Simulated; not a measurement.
Reaction: CH2S (SMILES C=S) → CHS (SMILES [CH]=S, doublet) + H (doublet) (the C-H bond breaks)
Each species at its own B3LYP-D3(BJ)/def2-TZVP minimum.

Quantity: bond dissociation energy (enthalpy at 298 K, B3LYP-D3(BJ) rigid-rotor harmonic-oscillator terms), in kJ/mol. Open shells are spin-unrestricted; no spin-orbit coupling. CBS(X,Y): correlation extrapolated as X^-3, Hartree-Fock from the larger set (Q,5: extrapolated as (X+1)exp(-9√X)). A bracket is a step between two methods taken in the basis named. The functionals are non-relativistic, so their misses hold any scalar relativity. Double hybrids freeze cores in their MP2 part. 'core' is core correlation in cc-pwCVTZ (1s frozen past Ne), 'X2C' scalar relativity in cc-pVTZ-DK, both at CCSD(T). For partners of very few electrons the exact lower level stands in for a higher one. The restricted determinant of CH2S (C=S, singlet) is unstable towards broken spin symmetry in at least one set run. The UHF reference of CHS ([CH]=S, doublet) is spin-contaminated (<S^2> up to 0.26 over the pure value in the sets run).

CCSD(T)/CBS(cc-pV(Q+d)Z,cc-pV(5+d)Z) + [CCSDT(Q) - CCSD(T)]/cc-pV(Q+d)Z + [CCSDTQ - CCSDT(Q)]/cc-pV(D+d)Z + core + X2C gives 385.0 kJ/mol.

Question: How far off this value is PBE/def2-TZVPD, in which direction, and which of these levels come nearer: r2SCAN/def2-TZVPD, B3LYP/def2-TZVPD, PBE0/def2-TZVPD, wB97M-V/def2-TZVPD, B2PLYP/def2-TZVPD, CCSD(T)/CBS(cc-pV(Q+d)Z,cc-pV(5+d)Z) + core + X2C?

Answer: PBE gives 366.6 kJ/mol, 18.4 kJ/mol below it. Differences of the others: r2SCAN/def2-TZVPD -18.4; B3LYP/def2-TZVPD -9.0; PBE0/def2-TZVPD -12.9; wB97M-V/def2-TZVPD 0.7; B2PLYP/def2-TZVPD -12.4; CCSD(T)/CBS(cc-pV(Q+d)Z,cc-pV(5+d)Z) + core + X2C 3.3 kJ/mol. Nearer than PBE: B3LYP/def2-TZVPD, PBE0/def2-TZVPD, wB97M-V/def2-TZVPD, B2PLYP/def2-TZVPD, CCSD(T)/CBS(cc-pV(Q+d)Z,cc-pV(5+d)Z) + core + X2C.
